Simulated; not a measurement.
C2H5GeNO can be A, `[GeH3][CH]1N=CO1`, or B, `N=C1[CH2][GeH2][O]1`.

Program: an electronic-structure code. Geometries: PBE0-D4/def2-TZVP. ΔE: electronic, gas phase. CBS: MP2 limit from def2 TZ/QZ plus the TZ coupled-cluster correction, frozen cores. Functionals use def2-TZVPP. For Ge outer-core shells are correlated without core-valence functions, which leaves a few kJ/mol of doubt a bond. Scalar relativity is left out up to krypton. One conformer a species, not always the lowest.

A:

```xyz
10

Ge    0.9290   -1.0237    0.6672
C    -0.6842   -0.1389   -0.0509
N    -0.8883    1.2273    0.4183
C    -0.6638    1.5473   -0.8003
O    -0.4617    0.3617   -1.4210
H     1.1600   -2.3360   -0.0967
H     0.6951   -1.3170    2.1544
H     2.1047   -0.0613    0.4700
H    -1.5835   -0.7581   -0.0217
H    -0.6072    2.4986   -1.3192
```

B:

```xyz
10

N     0.361    1.667   -1.358
C     0.072    0.782   -0.519
C     0.659   -0.621   -0.445
Ge   -0.522   -0.844    1.093
O    -0.826    0.877    0.507
H    -0.175    2.517   -1.186
H     0.445   -1.220   -1.328
H     1.730   -0.625   -0.254
H     0.051   -0.841    2.515
H    -1.794   -1.691    0.975
```

Problem. Which isomer does CCSD(T)/CBS put lower? Give the gap. (Estimate.)

Solution. Computed: B, by 172.3 kJ/mol.

Problem. Give E(B) − E(A) in kJ/mol with HF/def2-TZVPP, CCSD/def2-TZVPP, ωB97M-V, PBE0-D4, r2SCAN-D4, PBE-D4, MP2/def2-TZVPP. (Best estimate.)

Solution. The calculation gave: HF/def2-TZVPP -178.5, CCSD/def2-TZVPP -171.9, ωB97M-V -172.4, PBE0-D4 -173.1, r2SCAN-D4 -177.8, PBE-D4 -169.0, MP2/def2-TZVPP -175.3. None reverses the order clearly.

Largest T1 diagnostic: 0.014.

From PBE to PBE0 (25 % exact exchange), in def2-TZVPP and without D4, E(B) − E(A) moves by −4.2 kJ/mol. In def2-TZVPP, CCSD(T) changes the Hartree–Fock value by +8.4 kJ/mol (the triples alone add +1.8 kJ/mol) and MP2 changes it by +3.2 kJ/mol.

Wall-clock times of runs on species here (10 atoms): PBE-D4/def2-TZVPP single point (2 runs), 1.1 to 2.8 s each; PBE0-D4/def2-TZVPP single point (2 runs), 1.2 to 3.5 s each; r2SCAN-D4/def2-TZVPP single point (2 runs), 1.9 to 5.5 s each; wB97M-V/def2-TZVPP single point (2 runs), 4.1 to 13 s each; PBE0-D4/def2-TZVP relaxation (2 runs), 14 to 31 s each; CCSD(T)/def2-TZVPP single point (2 runs), 63 s to 3.5 min each. They ran on 4 threads of AMD EPYC 9R45 or Arm Neoverse V1. The hosts were shared, and the program was a development build.
